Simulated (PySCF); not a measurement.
All of these have the formula C8H9FO. Theory: TDDFT CAM-B3LYP/def2-SVPD, vertical, gas phase, core orbitals frozen in the response (PySCF 2.14.0, density-fitted response routines). Geometries: PBE0-D3(BJ)/def2-SVP; one conformer of each isolated species. Triplets are in the Tamm–Dancoff approximation.

Problem. Rank by computed LUMO energy, highest first.
A. `C=C1C(=C)C(OCC)=C1F`
B. `C#C[C@@H](C)[C@@]1(F)C=COC1`
C. `OC[C@H](F)c1ccccc1`
D. `C#C[C@@H]1C[C@@H](F)/C1=C/OC`
E. `C#C/C(=C\CF)OC(=C)C`

Solution. B (1.16 eV), D (0.85 eV), A (0.64 eV), C (0.46 eV), E (-0.17 eV).

| SMILES | LUMO (eV) | first f ≥ 0.01 (nm) | gap (eV) | α (au) | S1 (eV) | S1 mainly |
| --- | --- | --- | --- | --- | --- | --- |
| C#C[C@@H](C)[C@@]1(F)C=COC1 | 1.16 | 196 | 9.36 | 92.1 | 6.31 | H→L (85%) |
| C#C[C@@H]1C[C@@H](F)/C1=C/OC | 0.85 | 207 | 8.86 | 96.3 | 6.00 | H→L (94%) |
| C=C1C(=C)C(OCC)=C1F | 0.64 | 243 | 7.98 | 108.2 | 5.10 | H→L (87%) |
| OC[C@H](F)c1ccccc1 | 0.46 | 204 | 9.06 | 96.9 | 5.43 | H→L+1 (43%) |
| C#C/C(=C\CF)OC(=C)C | -0.17 | 239 | 8.05 | 102.6 | 5.18 | H→L (93%) |

H and L stand for HOMO and LUMO.

Time and hardware: 5 timed runs behind this (TDDFT CAM-B3LYP/def2-SVPD; inputs of 19 atoms) took 7.2 to 13 min of wall time each (median 9.4 min), on one thread of various Arm Neoverse and Intel Xeon processors (where recorded). Some hosts were shared, so the times are rough.
